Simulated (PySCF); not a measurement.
C2HCl2, SMILES C(=[C]Cl)Cl (connectivity only; charge and spin as stated), charge +1, multiplicity 1. Atoms are numbered in the order given.

```xyz
5

Cl    -0.1872    -2.0600     0.0000
C      0.3092    -0.5809     0.0000
C      0.7354     0.6464     0.0000
Cl    -0.2893     1.9900     0.0000
H      1.8325     0.7958     0.0000
```
Charge +1, spin multiplicity 1.

Coordinates come from a PBE0-D3(BJ)/def2-SVP optimisation. The spin state was assumed, not searched. The isomer is the one that the SMILES or the coordinates give; other isomers of the formula were not compared.

These are B3LYP/def2-TZVPD (PySCF) values and carry that method's errors.

The molecule is in vacuum.

Computed frontier levels, gap, dipole moment and polarisability:
```json
{
  "highest_occupied_level": "-13.59 eV",
  "lowest_empty_level": "-10.46 eV",
  "orbital_gap": "3.12 eV",
  "dipole_moment_about_the_centre_of_nuclear_charge": "2.88 D",
  "mean_static_polarisability": "49.7 bohr³ (7.36 Å³)",
  "polarisability_principal_values": "30.6, 37.3, 81.0 bohr³"
}
```
